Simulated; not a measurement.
The gradient vanishes at this geometry of GeH3O4 (point group C1).

```xyz
8

O     -1.7642     0.8722     0.5177
Ge    -0.1879     0.1027     0.1328
O     -0.4933    -0.7457    -1.3897
O      1.1809     1.1793    -0.1354
O      0.2240    -0.8895     1.5262
H     -1.3063    -1.2644    -1.3811
H      1.1831     1.5855    -1.0096
H      1.1636    -0.8402     1.7393
```
Charge 0, spin multiplicity 2.

Question: Minimum or saddle, according to B3LYP (VWN5)/def2-TZVP, unrestricted?

Answer: Minimum. Vibrational wavenumbers (cm⁻¹): 109, 170, 193, 225, 244, 250 (the lowest ones). At this point <S²> = 0.75.
